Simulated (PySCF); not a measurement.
Zr(C5H4CH2OH)Cl3, C6H7Cl3OZr (singlet state).
Cartesian coordinates in Å at the PBE0-D3(BJ)/def2-SVP level; atoms count from 1:
```
atom  x, y, z in Å
Zr1   -0.3587   -0.5848   -1.6722
C2     0.3016    0.3882    0.5164
C3     1.2263    1.5726    0.5909
O4     1.0332    2.3193    1.7600
C5    -1.1171    0.4516    0.4597
C6    -1.6216   -0.8692    0.4499
C7    -0.5200   -1.7610    0.5157
C8     0.6617   -0.9862    0.5687
H9     2.2694    1.2234    0.4727
H10    1.0269    2.2597   -0.2461
H11    1.2225    1.7508    2.5142
H12   -1.7048    1.3673    0.4130
H13   -2.6707   -1.1572    0.3807
H14   -0.5770   -2.8488    0.5082
H15    1.6812   -1.3698    0.6034
Cl16   1.8682   -0.5654   -2.4455
Cl17  -1.3827    1.2873   -2.6681
Cl18  -1.3948   -2.4610   -2.6439
```

The closed-shell ground state was solved at several levels (PySCF, density fitting, gas phase). Atoms past krypton carry effective core potentials; spin–orbit coupling is left out.

```
                         level  basis functions  total energy (Eh)  HOMO (eV)  LUMO (eV)  gap (eV)  dipole (D)
KT2/pcSseg-1 (def2-TZVP on Zr)              266         -1751.5596      -6.79      -3.09      3.70        4.49
               B3LYP/def2-SVPD              314         -1735.4324      -7.72      -2.41      5.31        4.45
```

Q: Estimate the row for PBE0/pcSseg-1 (def2-TZVP on Zr), a basis of 266 functions; the other rows only guide the guess.

A: Total energy -1735.0994 Eh, HOMO -7.97 eV, LUMO -2.23 eV, gap 5.74 eV, dipole 4.70 D.

Q: Over all these levels, which gives the widest orbital gap and which the narrowest?

A: PBE0/pcSseg-1 (def2-TZVP on Zr) (global hybrid, 25 % exact exchange) has the widest, 5.74 eV, and KT2/pcSseg-1 (def2-TZVP on Zr) (GGA) the narrowest, 3.70 eV. The two share the basis. From the narrowest to the widest the HOMO moves by -1.18 eV and the LUMO by +0.86 eV.

Q: How far do the dipole and the HOMO energy spread over the levels?

A: The dipole runs from 4.45 to 4.70 D (mean 4.55 D) and the HOMO from -7.97 to -6.79 eV.

Wall times with 18 atoms in the input: PBE0/pcSseg-1 Zr:def2-TZVP NMR shielding, 4.4 min; KT2/pcSseg-1 Zr:def2-TZVP NMR shielding, 5 min; TDDFT B3LYP/def2-SVPD, 5.6 min. They ran on one thread of Intel Xeon at 2.5 GHz. The times give a sense of scale, and aren't a controlled comparison. The hosts were shared with other jobs.
